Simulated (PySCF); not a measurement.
C3H3F3O2: core ionisation energies

Species: C₃H₃F₃O₂.
Structure used (PBE0-D3(BJ)/def2-TZVP), in Å, numbered top down from 1:
```
atom  x, y, z in Å
C1    -1.851    0.112    0.461
O2    -0.483    0.522    0.384
C3     0.363   -0.410   -0.013
O4     0.107   -1.537   -0.307
C5     1.794    0.172   -0.047
F6     1.846    1.249   -0.830
F7     2.177    0.530    1.180
F8     2.646   -0.727   -0.508
H9    -1.962   -0.688    1.193
H10   -2.403    0.995    0.769
H11   -2.193   -0.239   -0.512
```

Computed with delta-SCF UKS SCAN, pcX-3 on the ionised atom, pcseg-2 elsewhere, spin-free X2C (PySCF). Each binding energy is the total energy of the core-ionised species, with the hole localised on one atom, minus that of the ground state; both are solved self-consistently, so orbital relaxation is included.

List the computed XPS lines with their assignment.

```json
{"atom(s)": "C1", "bonded to": "O and 3 H", "level": "C 1s", "binding energy (eV)": "293.22", "above the level's lowest (eV)": "0.00", "count": "1"}
{"atom(s)": "O2", "bonded to": "2 C", "level": "O 1s", "binding energy (eV)": "540.50", "above the level's lowest (eV)": "+1.73", "count": "1"}
{"atom(s)": "C3", "bonded to": "O (double bond), O and C", "level": "C 1s", "binding energy (eV)": "295.59", "above the level's lowest (eV)": "+2.37", "count": "1"}
{"atom(s)": "O4", "bonded to": "C (double bond)", "level": "O 1s", "binding energy (eV)": "538.77", "above the level's lowest (eV)": "0.00", "count": "1"}
{"atom(s)": "C5", "bonded to": "3 F and C", "level": "C 1s", "binding energy (eV)": "298.70", "above the level's lowest (eV)": "+5.48", "count": "1"}
{"atom(s)": "F6/F7/F8", "bonded to": "C", "level": "F 1s", "binding energy (eV)": "694.28", "above the level's lowest (eV)": "0.00", "count": "3"}
```

The listed C 1s values span 5.48 eV, from C1 (bonded to O and 3 H) to C5 (bonded to 3 F and C).

Lowest listed O 1s: O4, bonded to C (double bond). Highest, 1.73 eV above it: O2, bonded to 2 C. Summing the Pauling electronegativity differences to the bonded atoms, each weighted by its formal bond order, gives -1.78 for the lowest site and -1.78 for the highest; the sum is the same at every site.

Give the binding energy of C 1s of C3 in hartree and in kJ/mol.

295.59 eV = 10.8627 Eh = 28520 kJ/mol.

Which effective nuclear charge Zeff reproduces each element's mean 1s value in the hydrogen-like formula E = 13.606 eV × Zeff²?

C (Z = 6): mean 295.8 eV, Zeff = 4.66, Z − Zeff = 1.34; O (Z = 8): mean 539.6 eV, Zeff = 6.30, Z − Zeff = 1.70; F (Z = 9): mean 694.3 eV, Zeff = 7.14, Z − Zeff = 1.86. Means run over the listed sites, weighted by atom count.

Topologically equivalent atoms share the value of their first member; where this conformer doesn't relate them by symmetry, their own values could differ. One conformer (not necessarily the lowest) at the PBE0-D3(BJ)/def2-TZVP geometry, without solvent, vibrations or thermal averaging.

The PySCF run behind this (11 atoms in its input) took 4.1 min on 2 threads of Intel Xeon at 2.5 GHz, with a peak memory of 1.8 GiB. The host was shared, so the time is rough.
